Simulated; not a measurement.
The numbers below are computed, except where a source is named.
Am LXXXV, configuration [Ne] 3s1.

Code: a radial shooting solver on a logarithmic mesh with Libxc functionals. Model: Dirac Kohn-Sham, BLYP, spin-unpolarised, spherical densities, point nucleus.

Energy parts (hartree):
part                       energy
total                 -20112.2570
kinetic                26875.4892
electron-nucleus      -48019.6685
Hartree                 1236.2055
exchange-correlation    -204.2832

Orbitals (lengths in bohr, moments of r in powers of bohr; r(max) is where P^2 peaks):
orbital  occ.  eigenvalue (hartree)       <r^4>    r(max)  <1/r>      <r^2>
1s1/2       2             -4932.183   1.633e-07  0.007634  130.8  0.0002377
2s1/2       2             -1177.782  0.00002055   0.04583  33.73   0.003397
2p1/2       2             -1152.230  0.00001154   0.03236  33.51   0.002316
2p3/2       4             -981.7159  0.00002249   0.04152  24.02   0.003407
3s1/2       1             -483.4568   0.0005564    0.1241  13.31    0.01935
3p1/2       0             -474.6983   0.0004484    0.1139  13.19    0.01697
3p3/2       0             -427.0645   0.0006912    0.1297  10.53    0.02132
4s1/2       0             -260.5615    0.006353    0.2473  6.841    0.06777

The highest occupied level is 3s1/2 at -13155.5 eV. The density falls to 0.001 e/bohr^3 at r = 0.38 bohr. For comparison, the ionisation energy in NIST's Atomic Spectra Database is 13190 eV (theoretical). In exact Kohn-Sham theory the highest level is minus the ionisation energy; the functional's error, spin-orbit coupling or QED terms that a run lacks, the filling of open shells and the uncertainty of a tabulated value can all part the two.

Beside tabulated values, note that spin-unpolarised runs miss the spin-polarisation part of the exchange energy of open shells.

Run time: the run behind this needed 0.04 s of wall time on one thread (processor not recorded).
